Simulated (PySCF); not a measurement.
The PySCF input below treats NO⁻ as a closed-shell singlet, which is an excited state: the ground state is a triplet, as in isoelectronic O₂. Its `frozen=3` freezes one valence orbital besides the two 1s cores.
```python
from pyscf import gto, scf, cc

mol = gto.M(
    atom='''
N    -0.00000000   -0.00000000   -0.69049269
O     0.00000000    0.00000000    0.60418110
''',
    basis='aug-cc-pvdz',
    charge=-1,
    verbose=5,
)

mf = scf.RHF(mol)
mf.kernel()

mycc = cc.CCSD(mf, frozen=3)
mycc.kernel()
et = mycc.ccsd_t()
print('E(CCSD(T)) = %.10f' % (mycc.e_tot + et))
```

Task: What does this run give for the T1 diagnostic, SCF-reference Mulliken (on the basis functions themselves) charges in atom order?

Result: 
```json
{
 "T1 diagnostic": "0.036",
 "SCF-reference Mulliken (on the basis functions themselves) charges in atom order": "N1 -0.28, O2 -0.72"
}
```
